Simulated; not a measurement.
Values are calculated unless marked as measured or tabulated.
Sg V, configuration [Rn] 5f14 6d2. Level of theory: scalar-relativistic Kohn-Sham, PBE, spin-polarised, spherical densities, finite nucleus; open shells are filled with parallel spins first (spin-orbit coupling, left out, can overturn this in heavy ions); Fermi nuclear charge, rms radius 5.97 fm (estimated from 0.836 A^(1/3) + 0.57 fm) (a radial shooting solver on a logarithmic mesh with Libxc functionals).

X-ray form factor f0, the Fourier transform of the density (f0(0) = 102):

sin(theta)/lambda (1/angstrom),f0 (electrons)
0.05,101.167
0.1,98.798
0.15,95.229
0.2,90.887
0.25,86.177
0.3,81.411
0.4,72.469
0.5,64.810
0.6,58.452
0.8,48.749
1,41.771
1.25,35.369
1.5,30.388
2,22.539

Cost: the run behind this took 0.46 s of wall time on one thread (processor not recorded).
